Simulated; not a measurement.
Two structures of C$_{3}$H$_{9}$BClFZn, closed shell, reached by relaxing down either side of one saddle point (PBE0-D4/def2-TZVP). Energies are electronic, without zero-point energy. Basis: def2-TZVPP and def2-QZVPP; cores frozen in the correlated methods. The 3s and 3p shells of Cu and Zn are frozen; filled d shells are correlated. Extrapolation: Hartree–Fock as exp(−7.88 √X), correlation as X^−2.97. First:

```tsv
atom	x (Å)	y (Å)	z (Å)
B1	-0.2529	-0.3430	-0.1403
C2	1.0255	-0.9072	0.5963
C3	-0.1231	0.7260	-1.2963
C4	-1.6355	-1.0340	0.0991
Zn5	1.1284	1.8331	0.8977
Cl6	-0.6465	1.8812	2.0222
F7	2.7097	2.1230	0.1848
H8	1.9701	-0.3523	0.5116
H9	1.2335	-1.8565	0.0775
H10	0.8460	-1.1776	1.6387
H11	-0.9793	1.3988	-1.3723
H12	0.8106	1.2991	-1.3828
H13	-0.1390	0.1205	-2.2167
H14	-2.4863	-0.3733	-0.0799
H15	-1.7365	-1.4840	1.0886
H16	-1.7247	-1.8543	-0.6282
```

Second:

```xyz
16
angstrom
B -1.0558 0.4747 -0.2400
C 2.0430 -0.8395 0.5153
C -0.7413 0.6253 -1.7552
C -1.8526 -0.6977 0.3990
Zn 2.1185 0.7781 1.5505
Cl -0.5687 1.8158 0.8354
F 2.3811 2.1978 2.5584
H 2.9596 -1.4218 0.6224
H 1.9091 -0.6053 -0.5430
H 1.2050 -1.4591 0.8423
H -1.5903 1.1554 -2.2101
H 0.1422 1.2308 -1.9627
H -0.6628 -0.3349 -2.2691
H -2.9157 -0.4191 0.3704
H -1.6119 -0.8711 1.4489
H -1.7596 -1.6295 -0.1623
```

Problem. Which bonds change from the first to the second?

Solution. C₃H₉B ([CH3][B]([CH3])[CH3]) + ZnClF → C₂H₆BCl ([CH3][B]([CH3])[Cl]) + CH₃FZn ([CH3][Zn][F]); bonds formed: B1–Cl6, C2–Zn5; bonds broken: B1–C2, Zn5–Cl6.

Problem. Give the saddle point's structure and its height above each. (To be estimated.)

Solution. The calculation gives: 0.823 eV above the first and 0.440 eV above the second (CCSD(T) at an estimated basis limit (MP2 extrapolated from triple and quadruple zeta, plus CCSD(T) − MP2 in triple zeta)).
```
16
angstrom
B -0.5744 0.2844 -0.0645
C 1.3218 -0.7992 0.4192
C -0.3637 0.7078 -1.5639
C -1.5475 -0.8514 0.4057
Zn 1.4355 1.0575 1.1573
Cl -0.7898 1.8481 1.0503
F 2.6036 2.1580 1.9049
H 2.3921 -0.7994 0.1686
H 0.8453 -1.2492 -0.4457
H 1.1604 -1.4541 1.2771
H -1.2839 1.1918 -1.9107
H 0.4444 1.4255 -1.7243
H -0.1856 -0.1538 -2.2128
H -2.5737 -0.4945 0.2584
H -1.4505 -1.1061 1.4627
H -1.4342 -1.7657 -0.1824
```

The T1 diagnostic stays at or below 0.014. The end structure is not quite a true minimum (one mode of 41i cm⁻¹).

Ligand swaps between two centres remove the fluorinated layer in thermal atomic layer etching, and scramble precursors in the gas phase.

Labels in which every atom is bracketed show which atoms are joined, not bond orders.

For scale, one of the runs: CCSD(T)/def2-TZVPP, 387 basis functions, launched by `dft run in.yaml --threads 4 --pin off --events-out ev --progress --plain --max-ram 66560MiB --backend cuda --devices 0, --max-vram 37GiB`. The run took 26 s on 4 CPU threads of an AMD EPYC 7R13 and a share of one NVIDIA H100 (shared host), with 0.93 GiB of host memory at its peak.
